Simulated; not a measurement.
Calculated with an electronic-structure code (gas phase, PBE0-D4/def2-TZVP geometries, no zero-point term in ΔE). CCSD(T)/CBS is the MP2 limit (def2-TZVPP, def2-QZVPP) plus CCSD(T) − MP2 in def2-TZVPP, frozen cores. Functionals use def2-TZVPP. One conformer a species, not always the lowest.

Reaction (substitution at a C–Si bond): `C[SiH2]C(N)F` + `C[NH][AlH][F]` → `C[N](C)[AlH][F]` + `NC(F)[SiH3]`

| level | ΔE (kJ/mol) |
| --- | --- |
| PBE-D4 | 68.4 |
| r2SCAN-D4 | 72.8 |
| PBE0-D4 | 70.7 |
| ωB97X-V | 69.1 |

(1) What does CCSD(T)/CBS give? (An estimate is asked.)

Largest T1 diagnostic among the species: 0.012.

Results:

(1) The program gave: +72.6 kJ/mol. The listed levels differ from it by -4.2, 0.2, -1.9, -3.5 kJ/mol.

CCSD(T)/CBS has its own doubt, a few kJ/mol and more with outer-core shells, so smaller differences from it don't rank the levels.

Wall times of runs on species here: CCSD(T)/def2-TZVPP single point (4 runs), 84 s to 3.3 min each. They ran on 2 to 4 threads of Arm Neoverse V1 or Arm Neoverse V2 (where recorded). Some shared hosts; development build.
